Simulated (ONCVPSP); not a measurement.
Building the ONCV potential for Au (PBE, scalar-relativistic).

gold (Au), optimised norm-conserving Vanderbilt (ONCV), made with ONCVPSP 4.0.1 (PBE, scalar-relativistic). Core [Kr] 4d10 4f14, reference 5s2 5p6 5d10 6s0.75 6p0.25. Waves: 5s+6s: rc 1.70 bohr, ncon 3, nbas 7, qcut 9.3 1/bohr, 2 projectors; 5p+6p: rc 2.10 bohr, ncon 3, nbas 7, qcut 7.7 1/bohr, 2 projectors; 5d: rc 1.90 bohr, ncon 5, nbas 9, qcut 9.4 1/bohr, 2 projectors, debl 2.6 Ha. Local part: polynomial inside 1.05 bohr (lpopt 5, dvloc0 6 Ha). Core correction: polynomial model core, fcfact 0.7.

Results:

- Cutoffs needed: 27 Ha and 31 Ha (the cutoffs (Ha) at which the residual kinetic energy of the hardest occupied pseudo-wave falls to 1 and 0.1 mHa per electron)
- Ghost test: no bound ghost flagged; GHOST(+) flagged for s at 202.7 eV
- Configuration tests: 1 of 4 tests not solved or not reliable
- rms error of d²Exc/dni dnj: 4.69 mHa without and 1.30 mHa with the model core

Generation and tests took about 4.7 s on one core of a shared server CPU.
